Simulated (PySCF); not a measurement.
Isomers of C9H13F. Level of theory: PBE0-D3(BJ)/def2-SVP geometry optimisation, gas phase (PySCF 2.14.0). Energies are electronic, without zero-point or thermal terms, for one conformer each. No frequencies were run at this level. Point groups hold within 0.08 Å.

**Question.** Rank from lowest to highest electronic energy at this level (kcal/mol).
A. `[CH3:1][CH2:2][C@@:3]12[CH:4]=[CH:5][C@@:6]([F:7])([CH2:8][CH2:9]1)[CH2:10]2` with C1–C2–C3–C4 60°
B. `[CH2:1]=[CH:2][C:3]1=[CH:4][C@@H:5]([F:6])[C@H:7]([CH2:8][CH3:9])[CH2:10]1` with C1–C2–C3–C4 177°, C5–C7–C8–C9 61°, C3–C4–C5–F6 -136°, C4–C5–C7–C8 149°, C5–C7–C10–C3 -21°, C2–C3–C10–C7 -169°
C. `[CH2:1]=[CH:2]/[C:3](=[CH:4]\[CH2:5][F:6])[C:7](=[CH2:8])[CH2:9][CH3:10]` with C1–C2–C3–C4 -161°, C3–C4–C5–F6 -169°, C2–C3–C7–C8 43°, C3–C7–C9–C10 65°

**Answer.** A (0.0), B (8.1), C (37.6).

As drawn, the lowest has a quaternary carbon, which the highest lacks.

```tsv
SMILES	E (Eh)	E rel (kcal/mol)	dipole (D)	point group	A, B, C (MHz)
CC[C@@]12C=C[C@@](F)(CC1)C2	-449.78373	0.0	1.95	C1	2532, 1026, 950.9
C=CC1=C[C@@H](F)[C@H](CC)C1	-449.77084	8.1	1.85	C1	2603, 776.5, 622.0
C=C/C(=C\CF)C(=C)CC	-449.72377	37.6	1.61	C1	1544, 842.5, 656.2
```

Timing: 3 timed runs behind this (PBE0-D3(BJ)/def2-SVP geometry optimisation; inputs of 23 atoms) took 2.3 to 13 min of wall time each, on one thread of Intel Xeon Platinum 8259CL (where recorded). Some hosts were shared with other jobs, which can slow a run.
